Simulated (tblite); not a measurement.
Species: C₇H₈O₂ (charge +1 and doublet state).
Structure used (GFN2-xTB), in Å, numbered top down from 1:
```xyz
17
C7H8O2 angstrom
C     -3.001    0.410    0.100
C     -1.967   -0.432    0.340
C     -0.648   -0.119   -0.001
C      0.314    0.739   -0.425
C      0.800    2.073   -0.645
C      0.724   -0.660   -0.216
O      1.603   -0.925    0.872
C      2.284   -2.052    0.793
O      2.275   -2.814   -0.122
H     -4.007    0.148    0.385
H     -2.858    1.363   -0.385
H     -2.139   -1.397    0.802
H      1.795    2.203   -0.214
H      0.111    2.831   -0.276
H      0.931    2.219   -1.725
H      0.898   -1.399   -1.009
H      2.877   -2.177    1.717
```

Computed with GFN2-xTB (tblite): harmonic, unscaled wavenumbers at the GFN2-xTB geometry, gas phase. Against measured fundamentals such values can be off by several per cent, at times by over 20. One conformer, not necessarily the lowest. Open shells enter through the occupations alone, without spin polarisation, and single modes of such species can be off by tens of per cent.

Harmonic wavenumbers (cm⁻¹): 35.1, 58.3, 78.7, 114.6, 128.9, 159.0, 219.0, 294.3, 354.2, 365.5, 459.5, 494.8, 616.5, 722.0, 769.6, 799.0, 877.2, 896.3, 904.4, 917.4, 947.2, 954.3, 992.2, 1049.6, 1084.3, 1160.9, 1197.8, 1245.5, 1253.0, 1300.4, 1316.2, 1347.5, 1370.5, 1413.4, 1531.6, 1759.2, 1795.2, 2807.5, 2850.6, 2914.8, 2986.4, 3034.8, 3061.3, 3096.7, 3136.8.

A = 2623, B = 973.6, C = 762.3 MHz; mass 124.052 u (most abundant isotopes); point group C1, symmetry number 1; spin multiplicity 2.

Problem. What is the zero-point energy?

Solution. ½Σν̃ = 27436 cm⁻¹ = 78.44 kcal/mol.

Problem. Entropy at 298.15 K, 1 bar (ideal gas, RRHO, classical rotation)?

Solution. Translation 40.39, rotation 29.49, vibration 32.23, spin (R ln 2) 1.38: S = 103.5 cal/(mol K).

Problem. And Cp and H(298.15 K) − H(0)?

Solution. Cp = 37.40 cal/(mol K), of which vibrations give 29.45 (their classical limit is 45 R = 89.4); H(298.15 K) − H(0) = 7.11 kcal/mol without the zero-point energy, 4.74 from vibrations.

Problem. Blend soft modes into free rotors: weight 1/[1 + (100 cm⁻¹/ν̃)⁴] for the oscillator and the rest for a rotor with moment μB/(μ + B), μ = h/(8π²ν), B = 10⁻⁴⁴ kg m². What vibrational entropy results?

Solution. 28.75 cal/(mol K) in place of 32.23, which changes −T·S at 298.15 K by +1.04 kcal/mol.

Problem. How do the functions run with temperature in this model?

Solution. 
| T (K) | S (cal/(mol K)) | Cp (cal/(mol K)) | H − H(0) (kcal/mol) | G − H(0) (kcal/mol) | ln q(vib) |
| --- | --- | --- | --- | --- | --- |
| 50 | 61.7 | 14.9 | 0.55 | -2.54 | 0.84 |
| 100 | 73.8 | 20.3 | 1.43 | -5.95 | 2.44 |
| 373.15 | 112.6 | 44.1 | 10.17 | -31.85 | 10.19 |
| 500 | 126.9 | 53.8 | 16.40 | -47.05 | 13.43 |
| 750 | 151.4 | 67.0 | 31.63 | -81.94 | 19.43 |
| 1000 | 171.9 | 75.4 | 49.50 | -122.43 | 24.91 |

q(vib) and H(0) count from the zero-point level.

Problem. What must be added to the electronic energy to get the Gibbs energy at 298.15 K and 1 bar?

Solution. ZPE + [H(298.15 K) − H(0)] − T·S = 78.44 + 7.11 − 30.85 = 54.70 kcal/mol.

Hindered rotation and anharmonicity are outside this model. Other conformers, if any are populated, would add a mixing term that is left out. The structure is chiral; the term R ln 2 for an equal mix with its mirror image is left out.

Time and hardware: the GFN2-xTB harmonic vibrations run behind this (17 atoms in its input) took 1.9 s of wall time on one thread of Intel Xeon at 2.5 GHz. The host was shared, so the time is rough.
